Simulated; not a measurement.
CH$_{8}$AlNSSi (`CS[SiH2][AlH][NH2]`). Total charge 0; spin multiplicity 1.

```xyz
13

C     0.530    1.216   -1.598
S     2.004    0.335   -1.014
Si    1.073   -1.372   -0.097
Al   -0.310   -0.520    1.738
N    -1.892    0.153    1.313
H     0.874    2.148   -2.046
H     0.004    0.635   -2.356
H    -0.151    1.452   -0.778
H     0.334   -2.154   -1.136
H     2.223   -2.203    0.358
H     0.149   -0.389    3.251
H    -2.320    0.098    0.403
H    -2.518    0.601    1.963
```

Q: What are the harmonic wavenumbers in cm⁻¹ at PBE0-D4/def2-TZVP (finite differences of forces, unscaled)? (Estimate.)

A: the program gave: 45, 69, 76, 136, 141, 186, 343, 380, 414, 456, 498, 526, 558, 682, 718, 732, 762, 820, 912, 974, 987, 1351, 1467, 1478, 1570, 1919, 2162, 2207, 3051, 3136, 3155, 3599, 3691.

Q: Is this a minimum?

A: Yes, all 33 modes are real.

Q: Give the ideal-gas thermochemistry at 298.15 K and 1 bar (rigid rotor, harmonic oscillator; point group C1, symmetry number 1).

A: Zero-point energy 234.5 kJ/mol; H(298) − E = 262.4 kJ/mol; entropy 407.4 J/(mol·K), of which translation 168.7, rotation 119.4, vibration 119.4; G(298) − E = 140.9 kJ/mol. Modes under 100 cm⁻¹ are hindered rotations or soft bends, so the harmonic entropy is rough.

Q: Rotational constants (cm⁻¹)?

A: 0.1148, 0.04537, 0.03654.

Wall times of runs on this molecule (13 atoms): PBE0-D4/def2-TZVP relaxation, 81 s; PBE0-D4/def2-TZVP vibrational analysis, 3 min. They ran on 4 threads of Arm Neoverse V2 (where recorded). Some hosts were shared, so the times are rough. The program was a development build.
